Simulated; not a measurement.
Q: Coulomb parameter of the 3d shell of neutral nickel in the model configuration [Ar] 3d8.5 4s1.5, as a second difference U = [E(n + 0.5) + E(n - 0.5) - 2 E(n)] / (0.5)^2 with all orbitals relaxed. "Bare": the charge of the atom changes with n. "Screened": the 4s shell takes up the change at fixed total charge, which measures U(3d,3d) + U(4s,4s) - 2 U(3d,4s). All-electron calculation, Dirac Kohn-Sham, PBE, spin-unpolarised, spherical densities, point nucleus; open shells are shared between the two j in proportion to 2j + 1. Program: a radial shooting solver on a logarithmic mesh with Libxc functionals. Estimate both.

A: U(bare) = 12.033 eV, U(screened by 4s) = 3.080 eV. The step up makes a negative ion, whose loosely bound charge lowers the bare value.

Run times: 5 timed runs behind this took 0.1 to 0.12 s of wall time each (median 0.1 s), on one thread (processor not recorded).
